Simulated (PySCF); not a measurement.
Correlation energy of Rn⁴⁺ (radon, charge +4)

Starting occupation: [Xe] 4f14 5d10 6s2 6p2, 6p1/2 with m_j = -1/2, +1/2. Computed with PySCF 2.14 in x2c-TZVPPall-2c with one added diffuse shell each of s, p, d, f type (12s12p10d4f, 126 functions), with X2C-1e with screened-nucleus spin-orbit coupling, Gaussian nucleus. Frozen: [Kr] 4d10 4f14; 22 electrons correlated; the 24 highest virtual spinors left out.

MP2 pair energies summed by pair of shells (mhartree):

```csv
pair,energy,share (%)
5d3/2-5d5/2,-120.83,21.2
5d5/2-5d5/2,-89.91,15.8
5d5/2-6s1/2,-46.02,8.1
5d3/2-5d3/2,-38.67,6.8
5d5/2-6p1/2,-31.54,5.5
5d5/2-5p3/2,-28.76,5.1
5d3/2-6s1/2,-28.64,5.0
5d3/2-5p3/2,-20.41,3.6
5d3/2-6p1/2,-20.21,3.6
6p1/2-6s1/2,-19.11,3.4
6s1/2-6s1/2,-14.06,2.5
6p1/2-6p1/2,-13.90,2.4
5d5/2-5p1/2,-13.02,2.3
5p3/2-5p3/2,-12.68,2.2
5p1/2-5p3/2,-10.35,1.8
5d5/2-5s1/2,-10.15,1.8
5d3/2-5p1/2,-8.42,1.5
5p3/2-6s1/2,-8.27,1.5
5p3/2-5s1/2,-6.94,1.2
5d3/2-5s1/2,-6.77,1.2
5p3/2-6p1/2,-5.61,1.0
5p1/2-5s1/2,-3.23,0.6
5p1/2-5p1/2,-2.96,0.5
5p1/2-6s1/2,-2.78,0.5
5s1/2-5s1/2,-2.15,0.4
5p1/2-6p1/2,-1.66,0.3
5s1/2-6s1/2,-1.06,0.2
5s1/2-6p1/2,-0.75,0.1
```

Total MP2 correlation energy: -568.83 mhartree.

The virtual space was cut to 108 spinors, which keep -566.17 of the -568.83 mhartree of MP2 correlation.

| level | correlation energy (mhartree) |
| --- | --- |
| CCSD | -531.26 |

Diagnostics: T1 = 0.0020, largest double amplitude 0.078.

Problem. Is a single reference adequate?

Solution. Mostly. T1 lies below 0.03, but a double amplitude of this size points to a near-degeneracy that CCSD handles and MP2 describes poorly.

This basis was not built for core-valence correlation, so the inner-shell part is incomplete.

Of two timed runs behind this, the shorter needed 2.1 s of wall time and the longer 5.3 min, on 4 threads of Arm Neoverse V2. The hosts were shared with other jobs. Work shared with other runs, such as the integrals, isn't counted.
